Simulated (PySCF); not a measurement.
Species: [OsCp(CO)2(NH3)]+, C₇H₈NO₂Os (charge +1 and singlet state).
Structure used (PBE0-D3(BJ)/def2-SVP), in Å, numbered top down from 1:
```
atom  x, y, z in Å
Os1    0.0982    0.1710   -0.4257
C2     0.8020    1.1939    1.4272
C3     1.3167   -0.1449    1.4556
C4     0.2261   -1.0483    1.4868
C5    -0.9895   -0.2698    1.5197
C6    -0.6272    1.0994    1.5092
H7     1.3891    2.1107    1.4471
H8     2.3718   -0.4197    1.4359
H9     0.2968   -2.1344    1.5376
H10   -2.0042   -0.6598    1.5953
H11   -1.3187    1.9422    1.5357
C12    1.6379    0.1007   -1.5413
O13    2.6146    0.0739   -2.1307
C14   -0.6354    1.5814   -1.4700
O15   -1.0798    2.4825   -2.0106
N16   -0.9045   -1.3190   -1.6578
H17   -1.8925   -1.4156   -1.4160
H18   -0.4861   -2.2458   -1.5567
H19   -0.8781   -1.1050   -2.6567
```

Level of theory: PBE0-D3(BJ)/def2-SVP geometry optimisation, gas phase, def2 core potentials past Kr (PySCF).

(1) Which atoms are bound to Os1, and at what distances?

(2) List the angles at Os1, the widest 15.

(3) Describe the arrangement about Os1 in numbers.

(4) What are the other bond lengths?

(5) Give some angles away from the centre.

(6) What are the rotational constants (commonest isotopes, rigid rotor)?

Results:

(1) 8 atoms: C14 1.902 Å, C12 1.903 Å, N16 2.178 Å, C2 2.230 Å, C3 2.264 Å, C6 2.265 Å, C4 2.272 Å, C5 2.272 Å. The nearest atom not counted as bound is H17, at 2.73 Å (others tie with it).

(2) 
| angle | degrees | distance of the outer atoms (Å) |
| --- | --- | --- |
| C2–Os1–N16 | 158.3 | 4.33 |
| C5–Os1–C12 | 151.9 | 4.05 |
| C4–Os1–C14 | 151.9 | 4.05 |
| C6–Os1–C12 | 140.8 | 3.93 |
| C3–Os1–C14 | 140.1 | 3.92 |
| C3–Os1–N16 | 128.5 | 4.00 |
| C6–Os1–N16 | 128.0 | 3.99 |
| C5–Os1–C14 | 115.4 | 3.53 |
| C4–Os1–C12 | 115.4 | 3.53 |
| C2–Os1–C12 | 104.4 | 3.27 |
| C2–Os1–C14 | 103.8 | 3.26 |
| C4–Os1–N16 | 97.8 | 3.35 |
| C5–Os1–N16 | 97.5 | 3.35 |
| C3–Os1–C12 | 92.7 | 3.02 |
| C6–Os1–C14 | 92.4 | 3.02 |

(3) Angles from 36.4° to 158.3°. Some of the bound atoms are bonded to each other. The Os–C distances aren't all alike: 1.902 to 2.272 Å.

(4) C2–C3, C2–C6 1.435 Å; C3–C4, C5–C6 1.416 Å; C4–C5 1.444 Å; C12–O13, C14–O15 1.141 Å. (A selection.)

(5) Os1–C2–C3 72.6°, C3–C2–C6 107.1°, Os1–C3–C2 70.1°, Os1–C3–C4 72.1°, C2–C3–C4 108.6°, Os1–C12–O13 175.1°.

(6) A = 1177, B = 901.8, C = 778.2 MHz: an asymmetric top.

Point group: near Cs, missed by 0.15 Å at most; the miss may be what the optimiser left on a soft mode. Charge +1, singlet. Whether it is a minimum is left open (no frequencies).

The PBE0-D3(BJ)/def2-SVP geometry optimisation behind this (19 atoms in its input) took 5.9 min on one thread of Arm Neoverse V1, with a peak memory of 1.1 GiB. The host was shared with other jobs.
